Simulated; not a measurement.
Two structures of CH$_{10}$AlNSi, closed shell, reached by relaxing down either side of one saddle point (PBE0-D4/def2-TZVP). Energies are electronic, without zero-point energy. Computed with an electronic-structure code (basis: def2-TZVPP and def2-QZVPP); correlated methods freeze the cores. Extrapolation: Hartree–Fock as exp(−7.88 √X), correlation as X^−2.97. First:

Al1  (-0.631, 0.799, 0.712)
H2  (-2.003, 1.484, 0.299)
C3  (1.088, 1.722, 0.765)
N4  (-0.746, -0.852, 1.375)
H5  (-0.328, 0.179, -1.405)
Si6  (-0.089, -1.265, -1.737)
H7  (1.222, 2.379, -0.099)
H8  (1.930, 1.024, 0.788)
H9  (1.165, 2.353, 1.657)
H10  (-1.609, -1.355, 1.505)
H11  (0.019, -1.369, 1.777)
H12  (-1.316, -2.045, -1.471)
H13  (1.078, -1.760, -0.974)
H14  (0.221, -1.294, -3.192)
(Å)

Second:

```xyz
14
angstrom
Al 0.1888 -0.1287 0.4100
H -2.1037 1.1608 -0.4038
C 1.1620 1.5422 0.6773
N -0.8311 -0.7640 1.7138
H -1.7611 1.4688 -0.9947
Si 0.3547 -1.5087 -1.6130
H 1.1050 2.1865 -0.2051
H 2.2248 1.3477 0.8560
H 0.7835 2.1094 1.5321
H -0.9780 -0.3215 2.6071
H -1.3372 -1.6338 1.6715
H -0.5929 -2.6622 -1.6072
H 1.7229 -2.0782 -1.7976
H 0.0624 -0.7183 -2.8464
```

Problem. Which bonds change from the first to the second?

Solution. CH₆AlN ([CH3][AlH][NH2]) + SiH₄ → CH₈AlNSi ([CH3][Al]([NH2])[SiH3]) + H₂; bonds formed: Al1–Si6, H2–H5; bonds broken: Al1–H2, H5–Si6.

Problem. Give the saddle point's structure and its height above each. (Judge from chemistry; the value comes from the calculation.)

Solution. Computed: 1.660 eV above the first and 1.453 eV above the second (CCSD(T) at an estimated basis limit (MP2 extrapolated from triple and quadruple zeta, plus CCSD(T) − MP2 in triple zeta)).
```csv
atom,x (Å),y (Å),z (Å)
Al1,-0.2881,0.3068,0.5588
H2,-1.6721,0.9378,-0.2622
C3,1.1605,1.6048,0.5354
N4,-0.8574,-0.7966,1.8297
H5,-1.1639,0.2205,-0.8886
Si6,0.0080,-1.0932,-1.6630
H7,1.2074,2.1302,-0.4217
H8,2.1270,1.1218,0.7002
H9,1.0246,2.3481,1.3256
H10,-1.7914,-0.8033,2.2036
H11,-0.3557,-1.6116,2.1406
H12,-1.0686,-2.0178,-2.1156
H13,1.0962,-1.9440,-1.0863
H14,0.5736,-0.4033,-2.8564
```

The T1 diagnostic stays at or below 0.013.

Labels in which every atom is bracketed show which atoms are joined, not bond orders.

For scale, one of the runs: CCSD(T)/def2-TZVPP, 286 basis functions, launched by `dft run in.yaml --threads 8 --pin off --events-out ev --progress --plain --max-ram 19148MiB`. Hardware: 8 CPU threads of an AMD EPYC 7R43, shared host. Wall time 98 s; peak host memory 8.1 GiB.
